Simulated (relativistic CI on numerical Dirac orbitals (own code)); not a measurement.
Radial Dirac CI calculation of No61+.

Command:

```sh
python run_levels.py task.json out
```

Input:

```
atom No  Z=102  charge=61  electrons=41
nucleus A=259  rms_radius_fm=5.8989
hamiltonian dirac-coulomb  breit=on  qed=on  c_scale=1
orbitals kli  potential=per-configuration
slater_scale 1
correlation none
mixing on
grid step=0.0125 r_max=2.4
scf mixing=0.4 start=green max_iterations=150 tolerance=2e-08 node_fill=0.05
configurations
  [Kr] 4d5
  [Ar] 3d10 4s2 4p5 4d6
  [Ar] 3d10 4s2 4p4 4d7
end
```

Output:

```
SCF 1: [Kr] 4d5
 iter      energy (Ha)   residual   last orbital (Ha)
    1    -33388.324725   8.98e+00   -225.00479
    2    -33628.484194   5.09e+00   -189.03885
    3    -33738.016454   2.25e-01   -149.20668
    4    -33738.256547   1.28e-01   -149.77949
    5    -33738.332141   1.54e-03   -148.83462
    6    -33738.332103   2.22e-04   -148.84520
    7    -33738.332088   2.05e-05   -148.84559
    8    -33738.332089   5.63e-07   -148.84545
    9    -33738.332089   3.68e-07   -148.84545
   10    -33738.332089   1.53e-09   -148.84545
SCF 2: [Ar] 3d10 4s2 4p5 4d6
 iter      energy (Ha)   residual   last orbital (Ha)
    1    -33367.037627   8.99e+00   -225.00479
    2    -33608.606638   5.09e+00   -188.96554
    3    -33718.631408   2.25e-01   -149.10067
    4    -33718.875362   1.28e-01   -149.68860
    5    -33718.950232   1.40e-03   -148.73701
    6    -33718.950205   1.99e-04   -148.74634
    7    -33718.950192   2.10e-05   -148.74646
    8    -33718.950193   6.48e-07   -148.74631
    9    -33718.950193   3.95e-07   -148.74631
   10    -33718.950193   1.55e-09   -148.74632
SCF 3: [Ar] 3d10 4s2 4p4 4d7
 iter      energy (Ha)   residual   last orbital (Ha)
    1    -33345.533711   8.99e+00   -225.00479
    2    -33588.537619   5.09e+00   -188.89270
    3    -33699.064991   2.25e-01   -148.99523
    4    -33699.313292   1.27e-01   -149.59892
    5    -33699.387627   1.32e-03   -148.63949
    6    -33699.387607   1.88e-04   -148.64781
    7    -33699.387595   1.97e-05   -148.64780
    8    -33699.387596   5.35e-07   -148.64766
    9    -33699.387596   4.11e-07   -148.64766
   10    -33699.387596   2.04e-09   -148.64767
orbital energies (Ha): 3p3/2 -333.1793  3d3/2 -310.6658  3d5/2 -299.6262  4s -188.6596  4p1/2 -181.8694  4p3/2 -162.7180  4d3/2 -152.5402  4d5/2 -148.8454
configuration averages (Ha): Dirac-Coulomb, Breit, QED
  4p6 4d5                     -33738.332089   53.390468   39.639556
  4p5 4d6                     -33718.950193   53.250650   39.601543
  4p4 4d7                     -33699.387596   53.112200   39.563533
levels: no., configuration, term, J, E (cm-1), weight
   1 4p6 4d5                2D   5/2              0.0  0.28
   2 4p6 4d5                6S   5/2         718561.8  0.29
   3 4p6 4d5                4G   7/2         778162.3  0.29
   4 4p6 4d5                4D   3/2         785709.8  0.36
   5 4p6 4d5                2H   11/2        790967.8  0.47
   6 4p6 4d5                2G   9/2         818054.4  0.37
   7 4p6 4d5                2D   5/2         836927.2  0.41
   8 4p6 4d5                2F   7/2         858157.5  0.40
   9 4p6 4d5                2S   1/2         861759.9  0.37
  10 4p6 4d5                2D   3/2         951649.4  0.67
  11 4p6 4d5                6S   5/2        1486943.5  0.40
  12 4p6 4d5                4D   7/2        1537732.0  0.52
  13 4p6 4d5                4G   11/2       1545147.0  0.51
  14 4p6 4d5                4G   9/2        1552699.2  0.66
lowest total energy -33652.697562 Ha
end: converged
```
